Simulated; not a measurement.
Coupled-cluster diagnostics for the cluster P2W2.

Geometry of the singlet (PBE-D4/def2-SVP):

```xyz
4

W    -0.377    0.938    1.000
W    -1.056   -0.926   -0.218
P     1.172   -0.725    0.455
P     0.261    0.713   -1.237
```

In the def2 sets W takes a core potential; there is no spin–orbit coupling. Correlated methods freeze 10 core orbitals; core or outer-core shells of W are correlated, in sets that lack core-valence functions. Another isomer (triplet) lies 1.04 eV lower at PBE0-D4/def2-TZVP; other spin states weren't run for this one.

Problem. Estimate the CCSD(T) correlation energy, the shares of MP2 and (T), T1 and the reference's ⟨S²⟩ for: charge 0, singlet, own geometry in def2-TZVPP; and the rough time on 4 threads of Arm Neoverse V1 on a shared host.

Solution. 
```csv
state,basis,correlation (eV),MP2 share (%),(T) share (%),T1,⟨S²⟩ (pure),wall time,remarks
"charge 0, singlet, own geometry",def2-TZVPP,-35.454,105.5,7.9,0.086,0.00 (0.00),2.4 min,"flagged by the program, large T1, restricted SCF unstable"
```
Customary marks for T1 are 0.02 (closed shells), 0.045 (open shells) and about 0.05 (3d metals). T1 exceeds 0.02 in 1 of 1 rows and 0.045 in 1; the higher it lies, the less the single-reference result can be trusted.
